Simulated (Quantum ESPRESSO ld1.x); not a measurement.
Bk III, configuration [Rn] 5f8 7s1 (not the ground configuration). Method: Dirac Kohn-Sham, PBEsol, spin-unpolarised, spherical densities, point nucleus; open shells fill j = l - 1/2 first; computed with ld1.x of Quantum ESPRESSO 7.5.

Normalised radial functions P(r) = r R(r) (large component), r in bohr:

```
   r/bohr * 5d3/2, o 6p1/2, + 7s1/2 (the largest magnitude, 1.24, reaches the edge; | marks zero, & curves that meet)
 0.002115                             *&
 0.002913                             *&
 0.003979                             *&
 0.005436                             *+o
 0.007426                             *+o
  0.01015                             *+ o
  0.01397                             +*  o
  0.01909                            +| * o
  0.02608                           + |  *o
  0.03562                           + |  o *
  0.04867                            +o        *
  0.06702                         o   |+         *
  0.09156                       o     | +        *
   0.1251                          o  | + *
   0.1709                      *     +|   o
   0.2353             *            +  |       o
   0.3215                   *         +o
   0.4392                   o         |   +    *
   0.6001                    o        |  +                      *
   0.8198                         +   |     o                    *
    1.129                      +      |              *    o
    1.542                             +    *              o
    2.107                             |*        +o
    2.879                             *   o         +
    3.933                             *o         +
    5.416                             &    +
    7.399                             &+
    10.11                             &
```

5d3/2: eigenvalue -147.90 eV, 2 radial nodes at r = 0.142, 0.385 bohr, <r> = 0.773 bohr, 90 % of the charge inside 1.12 bohr. 6p1/2: eigenvalue -51.845 eV, 4 radial nodes at r = 0.0477, 0.142, 0.328, 0.732 bohr, <r> = 1.46 bohr, 90 % of the charge inside 2.10 bohr. 7s1/2: eigenvalue -16.865 eV, 6 radial nodes at r = 0.0139, 0.0581, 0.149, 0.326, 0.683, 1.56 bohr, <r> = 3.22 bohr, 90 % of the charge inside 4.58 bohr.

The calculation behind this needed 1.2 s of wall time on one thread (processor not recorded).
